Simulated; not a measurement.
Results of a calculation; reference values are marked as such.
Species: Co II. Configuration: [Ar] 3d7 4p1 (not the ground configuration).

Level of theory: non-relativistic Kohn-Sham, revPBE, spin-unpolarised, spherical densities, point nucleus (a radial shooting solver on a logarithmic mesh with Libxc functionals).

Energy parts (hartree):
| part | energy |
|---|---|
| total | -1382.02227 |
| kinetic | 1380.98513 |
| electron-nucleus | -3283.78430 |
| Hartree | 579.50779 |
| exchange-correlation | -58.73089 |

Orbitals (lengths in bohr, moments of r in powers of bohr; r(90%) holds 90 % of the orbital's charge):
| orbital | occ. | eigenvalue (hartree) | <1/r> | r(90%) |
|---|---|---|---|---|
| 1s | 2 | -276.6079 | 26.52 | 0.101 |
| 2s | 2 | -32.81986 | 5.709 | 0.400 |
| 2p | 6 | -28.53682 | 5.663 | 0.370 |
| 3s | 2 | -4.04994 | 1.802 | 1.17 |
| 3p | 6 | -2.76976 | 1.675 | 1.27 |
| 3d | 7 | -0.68278 | 1.307 | 1.79 |
| 4p | 1 | -0.29767 | 0.3839 | 5.07 |

The highest occupied level is 4p at -8.100 eV. Summed over all electrons, <r^2> = 29.39 bohr^2, which gives a Langevin (diamagnetic) susceptibility term of -23.3 x 10^-6 cm^3/mol. The electron density at the nucleus is 1.338e+04 e/bohr^3. Virial ratio -V/T = 2.00075. The density falls to 0.001 e/bohr^3 at r = 4.14 bohr.

Time and hardware: the run behind this took 0.07 s on one thread (processor not recorded).
